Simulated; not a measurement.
Reactions of C10H10O2 (`CC(=O)CC(=O)c1ccccc1`).

Program: an electronic-structure code. Geometries: PBE0-D4/def2-TZVP. ΔE: electronic, gas phase. CCSD(T)/CBS is the MP2 limit (def2-TZVPP, def2-QZVPP) plus CCSD(T) − MP2 in def2-TZVPP, frozen cores. This one scheme is used for every species. DFT in def2-TZVPP. One conformer a species, not always the lowest.

| reaction | ωB97M-V (kcal/mol) | CCSD/CBS(def2) (kcal/mol) | PBE-D4 (kcal/mol) | CCSD(T)/CBS(def2) (kcal/mol) |
| --- | --- | --- | --- | --- |
| `CC(=O)CC(=O)c1ccccc1` + `CC=O` → `CC(=O)CC(C)=O` + `O=Cc1ccccc1` | -1.1 | -1.4 | -1.3 | -1.0 |
| `CC(=O)CC(=O)c1ccccc1` + `N=O` → `O=Nc1ccccc1` + `CC(=O)CC=O` | 2.8 | 3.2 | 0.1 | 3.5 |
| `CC(=O)CC(=O)c1ccccc1` + `CCC` → `CC(=O)CC(=O)C(C)C` + `c1ccccc1` | 1.7 | 1.2 | 3.7 | 1.8 |
| `CC(=O)CC(=O)c1ccccc1` + CH₃NH₂ → `CNc1ccccc1` + `CC(=O)CC=O` | 9.2 | 9.5 | 8.0 | 10.3 |

Largest T1 diagnostic: 0.015, for `N=O`.

Wall times of runs on species here: PBE0-D4/def2-TZVP vibrational analysis (7 runs), 4.3 s to 3.7 min each. They ran on 2 to 8 threads of various AMD EPYC, Arm Neoverse and Intel Xeon processors (where recorded), plus one NVIDIA H100 GPU for one of the runs. Some shared hosts and GPUs; development build.
